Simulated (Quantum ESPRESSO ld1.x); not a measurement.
ld1.x (Quantum ESPRESSO 7.5) input

```
 &input
    zed=25.0,
    iswitch=1,
    rel=2,
    dft='RXC-VWN',
    config='[Ne] 3s2',
    rel_dist='energy',
    verbosity='high',
    lsmall=.true.,
    prefix='ld1',
    max_out_wfc=37,
    file_charge='ld1.rho',
 /
```

Command: `OMP_NUM_THREADS=1 ld1.x < ld1.in > ld1.out`

It prints:

```
     Program LD1 v.7.5 starts

     --------------------------- All-electron run ----------------------------

     dirac relativistic calculation

     atomic number is 25.00
     dft =RXC-VWN   lsd =0 sic =0 latt =0  beta=0.20 tr2=1.0E-14
     Exchange-correlation= RXC-VWN
                           (   3   2   0   0   0   0   0)
     mesh =1979 r(mesh) =  99.99540 a.u. xmin = -8.00 dx = 0.00800
     1 Ry =  13.60569312 eV, c = 137.03599908

     n l j   nl                  e(Ry)          e(Ha)          e(eV)
     Spin orbit split results
     1 0 0.5 1S 1( 2.00)    -499.077126622    -249.538563311  -6790.2902295
     2 0 0.5 2S 1( 2.00)     -81.842055118     -40.921027559  -1113.5178865
     2 1 0.5 2P 1( 2.00)     -74.410038356     -37.205019178  -1012.4001471
     2 1 1.5 2P 1( 4.00)     -73.626094658     -36.813047329  -1001.7340498
     3 0 0.5 3S 1( 2.00)     -28.638067087     -14.319033544   -389.6407524
     Averaged results
     1 0     1S 1( 2.00)    -499.077126622    -249.538563311  -6790.2902295
     2 0     2S 1( 2.00)     -81.842055118     -40.921027559  -1113.5178865
     2 1     2P 1( 6.00)     -73.887409224     -36.943704612  -1005.2894156
     3 0     3S 1( 2.00)     -28.638067087     -14.319033544   -389.6407524

     final scf error:  6.4E-16 reached in  14 iterations

     Etot =   -2163.557429 Ry,   -1081.778714 Ha,  -29436.698429 eV

     Ekin =    2189.453747 Ry,    1094.726873 Ha,   29789.035783 eV
     Encl =   -4802.061380 Ry,   -2401.030690 Ha,  -65335.373494 eV
     Eh   =     524.621420 Ry,     262.310710 Ha,    7137.838050 eV
     Exc  =     -75.571216 Ry,     -37.785608 Ha,   -1028.198768 eV

     normalization and overlap integrals

     s(1S/1S) =  1.000000  <r> =   0.0611  <r2> =    0.0050  r(max) =   0.0400
     LC norm =  0.99197848 + SC norm =  0.00802152 =  1.00000000
     s(1S/2S) =  0.000000
     s(1S/3S) = -0.000000
     s(2S/2S) =  1.000000  <r> =   0.2768  <r2> =    0.0904  r(max) =   0.2325
     LC norm =  0.99850993 + SC norm =  0.00149007 =  1.00000000
     s(2S/3S) =  0.000000
     s(2P/2P) =  1.000000  <r> =   0.2418  <r2> =    0.0717  r(max) =   0.1858
     LC norm =  0.99852621 + SC norm =  0.00147379 =  1.00000000
     s(2P/2P) =  1.000000  <r> =   0.2446  <r2> =    0.0733  r(max) =   0.1873
     LC norm =  0.99854444 + SC norm =  0.00145556 =  1.00000000
     s(3S/3S) =  1.000000  <r> =   0.7200  <r2> =    0.5890  r(max) =   0.6684
     LC norm =  0.99952866 + SC norm =  0.00047134 =  1.00000000

     LC charge = 11.97126430 + SC charge =  0.02873570 = 12.00000000

     ------------------------ End of All-electron run ------------------------
```

Run on one thread of a shared host, so times are rough (Intel(R) Xeon(R) Processor @ 2.60GHz): 0.31 s of CPU time, 1.2 s wall, 14 iterations on 1979 mesh points.
